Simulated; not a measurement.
Q: These are the eigenvalues of the occupied orbitals of an atom or ion with whole-number occupations (Ry). All-electron calculation, scalar-relativistic Kohn-Sham, r2SCAN, spin-polarised, spherical densities, finite nucleus; meta-GGA in the generalised Kohn-Sham scheme; Fermi nuclear charge, rms radius of each element as measured or else 0.836 A^(1/3) + 0.57 fm. Program: a radial shooting solver on a logarithmic mesh with Libxc functionals.

orbital  eigenvalue
1s up     -11617.00
1s down   -11616.96
2s up     -2300.562
2s down   -2300.548
2p up     -1816.358
2p down   -1816.332
3s up     -617.7443
3s down   -617.6062
3p up     -486.5656
3p down   -486.4147
3d up     -393.6988
3d down   -393.5756
4s up     -182.2142
4s down   -182.1209
4p up     -139.4673
4p down   -139.3981
4d up     -103.8966
4d down   -103.8105
4f up     -68.97760
4f down   -68.83621
5s up     -56.89812
5s down   -56.49873
5p up     -43.00226
5p down   -42.52383
5d up     -30.33471
5d down   -29.77835
6s up     -21.82348
5f up     -18.29680
5f down   -17.64757
6p up     -17.46015

Which element is it, and in what charge state? The configuration may be excited. Open shells, if any, are filled with parallel spins first.

A: Z = 104, rutherfordium, charge +13: Rf13+ in [Xe] 4f14 5d10 5f9 6s1 6p3. The list shows which subshells hold electrons but not how many an open one holds; the 1s level, -5808.5 hartree, gives Z - s = 107.8 by -(Z - s)^2/2, which with screening and relativity narrows Z to a few neighbours, and the depths of the outer levels then fix element, charge and occupations together.

Run time: the run behind this took 0.36 s of wall time on one thread (processor not recorded).
